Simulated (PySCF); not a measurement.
Intended: H3BClF2N, singlet, at a GFN2-xTB geometry, PBE0/6-31G, IEF-PCM(water) run with PySCF.

PySCF was given this input:
```python
from pyscf import gto, scf, dft, solvent

mol = gto.Mole()
mol.atom = '''
    B     0.22600591    0.21040067    0.20681050
    F     0.35233987    1.54360372    0.02260984
    F     0.72285462   -0.20334995    1.39398515
    Cl   -1.41188679   -0.46823370   -0.21518980
    N     1.26048615   -0.47541875   -0.94587341
    H     1.25023407   -1.48661111   -0.82833402
    H     2.20069894   -0.10981192   -0.80199388
    H     0.92095964   -0.22996029   -1.87373899
'''
mol.basis = '6-31g'
mol.verbose = 4
mol.build()

mf = dft.RKS(mol)
mf.xc = 'pbe0'
mf.PCM()
mf.kernel()
```

What the program printed (banner, timings and long lists left out):

```
PySCF version 2.14.0

[INPUT] verbose = 4
[INPUT] num. atoms = 8
[INPUT] num. electrons = 50
[INPUT] charge = 0
[INPUT] spin (= nelec alpha-beta = 2S) = 0
[INPUT] symmetry False subgroup None
[INPUT] Mole.unit = angstrom
[INPUT] Symbol           X                Y                Z      unit          X                Y                Z       unit  Magmom
[INPUT]  1 B      0.226005910000   0.210400670000   0.206810500000 AA    0.427089272433   0.397599642725   0.390815204684 Bohr   0.0
[INPUT]  2 F      0.352339870000   1.543603720000   0.022609840000 AA    0.665825857065   2.916988275660   0.042726405320 Bohr   0.0
[INPUT]  3 F      0.722854620000  -0.203349950000   1.393985150000 AA    1.365997259677  -0.384275712944   2.634250155211 Bohr   0.0
[INPUT]  4 Cl    -1.411886790000  -0.468233700000  -0.215189800000 AA   -2.668079351991  -0.884833455292  -0.406649786800 Bohr   0.0
[INPUT]  5 N      1.260486150000  -0.475418750000  -0.945873410000 AA    2.381973607307  -0.898411231983  -1.787441693408 Bohr   0.0
[INPUT]  6 H      1.250234070000  -1.486611110000  -0.828334020000 AA    2.362599983900  -2.809287851636  -1.565324437460 Bohr   0.0
[INPUT]  7 H      2.200698940000  -0.109811920000  -0.801993880000 AA    4.158718279221  -0.207514454013  -1.515548786777 Bohr   0.0
[INPUT]  8 H      0.920959640000  -0.229960290000  -1.873738990000 AA    1.740361491378  -0.434561967626  -3.540853520019 Bohr   0.0

nuclear repulsion = 234.697702612229
number of shells = 33
number of NR pGTOs = 146
number of NR cGTOs = 55
basis = 6-31g
ecp = {}

******** <class 'pyscf.dft.rks.RKS'> ********
method = RKS
initial guess = minao
damping factor = 0
level_shift factor = 0
DIIS = <class 'pyscf.scf.diis.CDIIS'>
diis_start_cycle = 1
diis_space = 8
diis_damp = 0
SCF conv_tol = 1e-09
SCF conv_tol_grad = None
SCF max_cycles = 50
direct_scf = True
direct_scf_tol = 1e-13
XC library pyscf.dft.libxc version 7.1.2
    S. Lehtola, C. Steigemann, M. J. T. Oliveira, and M. A. L. Marques,  SoftwareX 7, 1–5 (2018)
XC functionals = pbe0
    C. Adamo and V. Barone,  J. Chem. Phys. 110, 6158 (1999)
    M. Ernzerhof and G. E. Scuseria,  J. Chem. Phys. 110, 5029 (1999)
radial grids:
    Treutler-Ahlrichs [JCP 102, 346 (1995); DOI:10.1063/1.469408] (M4) radial grids

becke partition: Becke, JCP 88, 2547 (1988); DOI:10.1063/1.454033
pruning grids: <function nwchem_prune>
grids dens level: 3
symmetrized grids: False
atomic radii adjust function: <function treutler_atomic_radii_adjust>
small_rho_cutoff = 0
Set gradient conv threshold to 3.16228e-05
Initial guess from minao.
tot grids = 104776
init E= -741.410695991911
  HOMO = -0.368991426968872  LUMO = 0.0428498871616898  gap/eV = 11.20677
cycle= 1 E= -740.837409771883  delta_E= 0.573  |g|= 0.735  |ddm|= 2.51
  HOMO = -0.250506560863986  LUMO = 0.0063990554697706  gap/eV = 6.99076
cycle= 2 E= -740.785655683815  delta_E= 0.0518  |g|= 0.988  |ddm|= 1.56
  HOMO = -0.29507534461477  LUMO = 0.0205074203497477  gap/eV = 8.58744
cycle= 3 E= -740.94309594109  delta_E= -0.157  |g|= 0.059  |ddm|= 0.787
  HOMO = -0.311911349795758  LUMO = 0.0228465969520513  gap/eV = 9.10923
cycle= 4 E= -740.943908490268  delta_E= -0.000813  |g|= 0.0223  |ddm|= 0.0998
  HOMO = -0.309808850655601  LUMO = 0.0257254088726242  gap/eV = 9.13035
cycle= 5 E= -740.944024717106  delta_E= -0.000116  |g|= 0.00422  |ddm|= 0.0238
  HOMO = -0.309019043826287  LUMO = 0.0254247236982388  gap/eV = 9.10068
cycle= 6 E= -740.944028869631  delta_E= -4.15e-06  |g|= 0.00104  |ddm|= 0.00501
  HOMO = -0.309088068565499  LUMO = 0.0254503498348644  gap/eV = 9.10325
cycle= 7 E= -740.944029117864  delta_E= -2.48e-07  |g|= 0.000236  |ddm|= 0.00127
  HOMO = -0.309100216159706  LUMO = 0.0254215250580825  gap/eV = 9.10280
cycle= 8 E= -740.944029134714  delta_E= -1.68e-08  |g|= 1.49e-05  |ddm|= 0.000399
  HOMO = -0.309100896251401  LUMO = 0.0254224463440873  gap/eV = 9.10284
cycle= 9 E= -740.944029134763  delta_E= -4.87e-11  |g|= 1.59e-06  |ddm|= 2.32e-05
  HOMO = -0.309100844750703  LUMO = 0.0254225330792424  gap/eV = 9.10284
Extra cycle  E= -740.944029134766  delta_E= -2.5e-12  |g|= 2.07e-06  |ddm|= 3.02e-06
converged SCF energy = -740.944029134766
```

Task: What went wrong, and how is it mended?

Result: mf.PCM() returns a new object, which wasn't kept. The run ends without an error, but with the wrong result: -740.94403 Eh against -740.97356 Eh for the correct input (18.53 kcal/mol). Mend: mf = mf.PCM().
```diff
 mf.xc = 'pbe0'
-mf.PCM()
+mf = mf.PCM()
+mf.with_solvent.method = 'IEF-PCM'
+mf.with_solvent.eps = 78.3553
 mf.kernel()
```
